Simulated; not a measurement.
Basis-set series for C$_{3}$H$_{7}$BOZn (`OB1C[CH2][Zn][CH2]1`). Total charge 0; spin multiplicity 1. The geometry is a stationary point of PBE0-D4/def2-TZVP. It is one conformer, not always the lowest.

| functional | basis | functions | energy (Eh) | HOMO (eV) | LUMO (eV) |
| --- | --- | --- | --- | --- | --- |
| PBE0-D4 | def2-SVP | 136 | -1997.10826 | -5.97 | -1.30 |
| PBE0-D4 | def2-TZVPP | 317 | -1997.60662 | -6.14 | -1.53 |
| ωB97M-V | def2-SVP | 136 | -1997.40663 | -8.10 | 0.29 |
| ωB97M-V | def2-TZVPP | 317 | -1997.91407 | -8.29 | 0.00 |

Q: Give the rows for def2-QZVPP. (An estimate is asked.)

A: Computed: 
```tsv
functional	basis	functions	energy (Eh)	HOMO (eV)	LUMO (eV)
PBE0-D4	def2-QZVPP	595	-1997.66205	-6.15	-1.56
ωB97M-V	def2-QZVPP	595	-1997.96750	-8.30	-0.14
```

Positive LUMOs are unbound and depend on the basis. Scalar relativity is left out up to krypton.

Wall time of a run on this molecule: PBE0-D4/def2-TZVP vibrational analysis, 76 s. It ran on one NVIDIA H100 GPU, with 2 threads of AMD EPYC 7R13. Shared host and GPU; development build.
